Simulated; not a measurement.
Results of a calculation; reference values are marked as such.
All-electron atom: Pu IV in [Rn] 5f5 (the NIST ground configuration). Level of theory: scalar-relativistic Kohn-Sham, SCAN, spin-polarised, spherical densities, finite nucleus; open shells are filled with parallel spins first (spin-orbit coupling, left out, can overturn this in heavy ions); meta-GGA in the generalised Kohn-Sham scheme; Fermi nuclear charge, rms radius 5.8948 fm (a radial shooting solver on a logarithmic mesh with Libxc functionals).

Normalised radial functions P(r) = r R(r), r in bohr:

r,5d up,5d down
0.001287,0.0001,0.0001
0.001486,0.0001,0.0001
0.00173,0.0001,0.0001
0.001998,0.0002,0.0002
0.002308,0.0003,0.0003
0.002665,0.0004,0.0004
0.003103,0.0006,0.0006
0.003583,0.0009,0.0009
0.004138,0.0012,0.0012
0.004817,0.0018,0.0019
0.005564,0.0027,0.0027
0.006425,0.0039,0.0039
0.00748,0.0058,0.0058
0.008639,0.0083,0.0084
0.009977,0.0120,0.0120
0.01161,0.0175,0.0175
0.01341,0.0248,0.0249
0.01549,0.0350,0.0352
0.01803,0.0499,0.0501
0.02083,0.0691,0.0693
0.02405,0.0944,0.0948
0.028,0.1293,0.1298
0.03234,0.1710,0.1716
0.03735,0.2215,0.2223
0.04348,0.2835,0.2846
0.05021,0.3476,0.3489
0.05799,0.4115,0.4130
0.06697,0.4664,0.4681
0.07796,0.5008,0.5026
0.09004,0.4959,0.4976
0.104,0.4395,0.4410
0.1211,0.3129,0.3139
0.1398,0.1282,0.1284
0.1615,-0.1058,-0.1065
0.188,-0.3689,-0.3705
0.2171,-0.5819,-0.5842
0.2507,-0.7039,-0.7065
0.2919,-0.6815,-0.6836
0.3371,-0.4945,-0.4953
0.3893,-0.1624,-0.1616
0.4532,0.2861,0.2893
0.5233,0.7112,0.7156
0.6044,1.0529,1.0576
0.7036,1.2535,1.2548
0.8126,1.2631,1.2601
0.9385,1.1246,1.1201
1.093,0.8820,0.8789
1.262,0.6276,0.6271
1.457,0.4001,0.3986
1.683,0.2269,0.2314
1.959,0.1085,0.1147
2.263,0.0473,0.0522
2.613,0.0182,0.0206
3.042,0.0054,0.0063
3.513,0.0014,0.0017
4.057,0.0003,0.0003
4.723,0.0000,0.0000
5.455,0.0000,0.0000

5d up: eigenvalue -136.04 eV, 2 radial nodes at r = 0.152, 0.412 bohr, <r> = 0.841 bohr, 90 % of the charge inside 1.22 bohr. 5d down: eigenvalue -133.29 eV, 2 radial nodes at r = 0.152, 0.412 bohr, <r> = 0.841 bohr, 90 % of the charge inside 1.22 bohr.

Empty levels of this run are not shown, since the potential may be unsettled where no density lies.

The run behind this needed 0.25 s of wall time on one thread (processor not recorded).
